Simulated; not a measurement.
Bk3+, configuration [Xe] 4f14 5d10 5f8 6p6 6d2 (not the ground configuration).

Calculated with a radial shooting solver on a logarithmic mesh with Libxc functionals: Dirac Kohn-Sham, LDA (Slater exchange, VWN5 correlation), spin-unpolarised, spherical densities, finite nucleus; open shells fill j = l - 1/2 first; Fermi nuclear charge, rms radius 5.82 fm (estimated from 0.836 A^(1/3) + 0.57 fm).

Energy parts (eV):
total: -875596.08
kinetic: 1103533.14
electron-nucleus: -2286163.56
Hartree: 320952.67
exchange-correlation: -13918.34

Orbitals (lengths in bohr, moments of r in powers of bohr; r(90%) holds 90 % of the orbital's charge):
| orbital | occ. | eigenvalue (eV) | r(90%) | <r> | <1/r> |
|---|---|---|---|---|---|
| 1s1/2 | 2 | -131642.3 | 0.0235 | 0.01261 | 134.9 |
| 2s1/2 | 2 | -25125.30 | 0.0827 | 0.05206 | 34.55 |
| 2p1/2 | 2 | -24313.50 | 0.0712 | 0.04178 | 34.59 |
| 2p3/2 | 4 | -19322.48 | 0.0858 | 0.05271 | 24.23 |
| 3s1/2 | 2 | -6475.616 | 0.201 | 0.1359 | 12.49 |
| 3p1/2 | 2 | -6096.538 | 0.193 | 0.1271 | 12.42 |
| 3p3/2 | 4 | -4930.806 | 0.220 | 0.1467 | 9.673 |
| 3d3/2 | 4 | -4326.399 | 0.196 | 0.1261 | 9.580 |
| 3d5/2 | 6 | -4097.118 | 0.203 | 0.1318 | 9.057 |
| 4s1/2 | 2 | -1725.686 | 0.421 | 0.2939 | 5.366 |
| 4p1/2 | 2 | -1550.487 | 0.422 | 0.2910 | 5.263 |
| 4p3/2 | 4 | -1238.233 | 0.475 | 0.3290 | 4.316 |
| 4d3/2 | 4 | -958.6981 | 0.479 | 0.3235 | 4.143 |
| 4d5/2 | 6 | -902.3542 | 0.494 | 0.3346 | 3.958 |
| 4f5/2 | 6 | -533.7733 | 0.492 | 0.3190 | 3.713 |
| 4f7/2 | 8 | -518.4404 | 0.499 | 0.3243 | 3.643 |
| 5s1/2 | 2 | -420.0833 | 0.849 | 0.6015 | 2.425 |
| 5p1/2 | 2 | -348.8485 | 0.883 | 0.6211 | 2.316 |
| 5p3/2 | 4 | -269.7065 | 0.997 | 0.7014 | 1.956 |
| 5d3/2 | 4 | -164.7710 | 1.12 | 0.7714 | 1.739 |
| 5d5/2 | 6 | -152.9362 | 1.16 | 0.7988 | 1.666 |
| 6s1/2 | 0 | -88.2230 | 1.84 | 1.299 | 1.037 |
| 6p1/2 | 2 | -66.2895 | 2.04 | 1.427 | 0.9331 |
| 6p3/2 | 4 | -52.2817 | 2.36 | 1.647 | 0.7866 |
| 5f5/2 | 6 | -39.3418 | 1.73 | 1.107 | 1.188 |
| 5f7/2 | 2 | -37.6659 | 1.78 | 1.134 | 1.159 |
| 6d3/2 | 2 | -27.0839 | 3.22 | 2.197 | 0.5777 |
| 6d5/2 | 0 | -25.8461 | 3.35 | 2.283 | 0.5534 |
| 7p1/2 | 0 | -20.0538 | 4.71 | 3.335 | 0.3822 |
| 7p3/2 | 0 | -17.4870 | 5.26 | 3.734 | 0.3398 |

The highest occupied level is 6d3/2 at -27.084 eV. The configuration is held as typed, so some empty levels lie below it. The electron density at the nucleus is 9.406e+06 e/bohr^3. The density falls to 0.001 e/bohr^3 at r = 3.76 bohr. Summed over all electrons, <r^2> = 54.64 bohr^2, which gives a Langevin (diamagnetic) susceptibility term of -43.3 x 10^-6 cm^3/mol.

Run on one thread of a shared host, so times are rough (AMD EPYC 7R43 64-Core Processor): 0.17 s of CPU time, 0.17 s wall, 15 iterations on 2297 mesh points.
